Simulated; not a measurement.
The numbers below are computed, except where a source is named.
In I, 49 electrons, occupied as [Kr] 4d10 5s2 5p1 (the NIST ground configuration).

Code: a radial shooting solver on a logarithmic mesh with Libxc functionals. Model: scalar-relativistic Kohn-Sham, BP86, spin-polarised, spherical densities, finite nucleus; open shells are filled with parallel spins first (spin-orbit coupling, left out, can overturn this in heavy ions); Fermi nuclear charge, rms radius 4.6156 fm.

Energy parts (Ry):
part                        energy
total                 -11765.17913
kinetic                12262.22111
electron-nucleus      -28444.50502
Hartree                 4738.30061
exchange-correlation    -321.19583

Orbitals (lengths in bohr, moments of r in powers of bohr; r(max) is where P^2 peaks):
| orbital | occ. | eigenvalue (Ry) | r(max) | <r> |
|---|---|---|---|---|
| 1s up | 1 | -2040.181 | 0.01922 | 0.02971 |
| 1s down | 1 | -2040.181 | 0.01922 | 0.02971 |
| 2s up | 1 | -305.4773 | 0.1086 | 0.1285 |
| 2s down | 1 | -305.4772 | 0.1086 | 0.1285 |
| 2p up | 3 | -274.1974 | 0.08691 | 0.1122 |
| 2p down | 3 | -274.1970 | 0.08691 | 0.1122 |
| 3s up | 1 | -57.97080 | 0.3155 | 0.3486 |
| 3s down | 1 | -57.97022 | 0.3155 | 0.3486 |
| 3p up | 3 | -47.72622 | 0.3088 | 0.3471 |
| 3p down | 3 | -47.72556 | 0.3088 | 0.3471 |
| 3d up | 5 | -31.81612 | 0.2582 | 0.3244 |
| 3d down | 5 | -31.81558 | 0.2582 | 0.3244 |
| 4s up | 1 | -8.79814 | 0.7694 | 0.8477 |
| 4s down | 1 | -8.79708 | 0.7694 | 0.8477 |
| 4p up | 3 | -5.74500 | 0.8156 | 0.9217 |
| 4p down | 3 | -5.74377 | 0.8156 | 0.9215 |
| 4d up | 5 | -1.37321 | 0.9311 | 1.186 |
| 4d down | 5 | -1.36813 | 0.9308 | 1.181 |
| 5s up | 1 | -0.63182 | 2.163 | 2.617 |
| 5s down | 1 | -0.59142 | 2.142 | 2.596 |
| 5p up | 1 | -0.21366 | 2.863 | 3.651 |
| 5p down | 0 | -0.16853 | 2.839 | 3.749 |

The highest occupied level is 5p up at -2.907 eV. Spin moment in Bohr magnetons: 1. The spin density at the nucleus is -0.9863 e/bohr^3 (1s -0.0439, 2s 0.0198, 3s 0.0057, 4s 0.0284, 5s -0.9963). For comparison, the ionisation energy in NIST's Atomic Spectra Database is 5.786 eV (measured). In exact Kohn-Sham theory the highest level is minus the ionisation energy, but local and semilocal functionals leave it too shallow, through self-interaction and a potential that decays too fast; potentials with the right tail come closer. Summed over all electrons, <r^2> = 58.11 bohr^2, which gives a Langevin (diamagnetic) susceptibility term of -46 x 10^-6 cm^3/mol. The density falls to 0.001 e/bohr^3 at r = 4.63 bohr.

The run behind this took 0.24 s on one thread (processor not recorded).
